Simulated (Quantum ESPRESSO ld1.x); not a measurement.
Species: neutral californium. Configuration: [Rn] 5f10 7s2. Method: Dirac Kohn-Sham, LDA (Slater exchange, VWN5 correlation), spin-unpolarised, spherical densities, point nucleus; open shells are shared between the two j in proportion to 2j + 1; speed of light set to 116.481 atomic units (0.85 times the physical value, a model run); computed with ld1.x of Quantum ESPRESSO 7.5.

Radial electron density D(r) = 4 pi r^2 rho(r):

```
   r/bohr * D(r) (the largest magnitude, 194, reaches the edge; | marks zero)
 0.002144 |                                    *
 0.002496 |                                       *
 0.002929 |                                           *
 0.003438 |                                              *
 0.004034 |                                                 *
 0.004734 |                                                   *
 0.005555 |                                                    *
 0.006467 |                                                   *
  0.00759 |                                                  *
 0.008907 |                                                *
  0.01045 |                                             *
  0.01227 |                                           *
  0.01439 |                                         *
  0.01689 |                                         *
  0.01966 |                                            *
  0.02308 |                                               *
  0.02708 |                                                   *
  0.03178 |                                                      *
  0.03729 |                                                      *
  0.04376 |                                                   *
  0.05095 |                                               *
  0.05979 |                                            *
  0.07016 |                                             *
  0.08233 |                                                 *
  0.09662 |                                                     *
   0.1134 |                                                    *
    0.132 |                                              *
   0.1549 |                                      *
   0.1818 |                                  *
   0.2133 |                                    *
   0.2503 |                                       *
   0.2938 |                                    *
    0.342 |                             *
   0.4013 |                    *
    0.471 |               *
   0.5527 |             *
   0.6486 |            *
   0.7611 |          *
   0.8932 |        *
     1.04 |      *
     1.22 |    *
    1.432 |   *
     1.68 | *
    1.972 | *
    2.314 |*
    2.694 |*
    3.161 *
     3.71 *
    4.354 *
    5.109 *
    5.996 *
     6.98 *
    8.191 *
    9.612 *
    11.28 *
```

D(r) has 4 maxima, at r = 0.00578, 0.0342, 0.102, 0.256 bohr, and minima at 0.0152, 0.0622, 0.183 bohr, inside which lie 2.31, 10.49, 29.94 electrons.

Time and hardware: the run behind this took 1.1 s of wall time on one thread (processor not recorded).
